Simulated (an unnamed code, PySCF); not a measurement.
Cl2Hg, triplet, geometry from GFN2-xTB (such geometries of metal compounds can be far from the true shape) (a higher spin typed on purpose: for a closed-shell molecule this is an excited state) (core potentials on Hg), with bond 3-1 at 1.4 times its length. Base run: CASSCF(6,5)/def2-SVP (PySCF).

Here is a job for PySCF.
```python
from pyscf import gto, scf, mcscf
import numpy

mol = gto.Mole()
mol.atom = '''
    Hg    0.28476520   -0.61679802    0.27531871
    Cl    0.35903489    1.54869982   -1.49395900
    Cl   -2.49265507    2.14214998    0.16755066
'''
mol.basis = 'def2-svp'
mol.ecp = {'Hg': 'def2-svp'}
mol.spin = 2
mol.verbose = 4
mol.build()

mf = scf.ROHF(mol)
mf.kernel()
mc = mcscf.CASSCF(mf, 5, 6)
mc.fix_spin_(ss=2.0)
mc.kernel()
occ = numpy.linalg.eigvalsh(mc.fcisolver.make_rdm1(mc.ci, mc.ncas, mc.nelecas))[::-1]
ss = mc.fcisolver.spin_square(mc.ci, mc.ncas, mc.nelecas)[0]
print('natural occupations', occ.round(4), ' <S^2>', round(ss, 4))
```

Programs used: unnamed code, PySCF; a row that names a program was run with it.

Variants of this job, named by their change:

```tsv
change	ΔE vs base (mEh)	natural occupations	<S^2> of the state	outcome
base	0.000	2.00 2.00 1.00 1.00 0.01	2.00	converged
active space = 6 electrons, 6 orbitals	(withheld)	(withheld)	2.00	converged
orbitals = fixed (CASCI)	7.163	2.00 2.00 1.00 1.00 0.00	2.00	converged
solver = newton	-9.772	2.00 1.97 1.00 1.00 0.03	2.00	converged
code = unnamed	-9.762	-	-	converged
conv_tol = 1e-5	0.000	2.00 2.00 1.00 1.00 0.01	2.00	converged
active space = 8 electrons, 9 orbitals	-	-	-	not converged
active space = 6 electrons, 8 orbitals	(withheld)	(withheld)	2.00	converged
fix_spin_ = off	-0.053	2.00 2.00 1.00 1.00 0.01	2.00	converged
state_average = 2 states	(withheld)	-	-	converged
correction = SC-NEVPT2	-608.9	2.00 2.00 1.00 1.00 0.01	2.00	converged
```

Problem. Complete the blanks.

Solution. 
- active space = 6 electrons, 6 orbitals, ΔE vs base (mEh): -17.682
- active space = 6 electrons, 6 orbitals, natural occupations: 1.99 1.99 1.00 1.00 0.01 0.01
- active space = 6 electrons, 8 orbitals, ΔE vs base (mEh): -34.603
- active space = 6 electrons, 8 orbitals, natural occupations: 1.99 1.98 1.00 1.00 0.01 0.01 0.01 0.01
- state_average = 2 states, ΔE vs base (mEh): 2.496

Active orbitals are taken around the Fermi level unless the row says otherwise; CASSCF can end in different local minima, and two programs can end on different orbitals. State-averaged rows give the lowest state.

Open shells are given as the SCF converged; they aren't shown to be the lowest states, and a large step between rows can be another state.
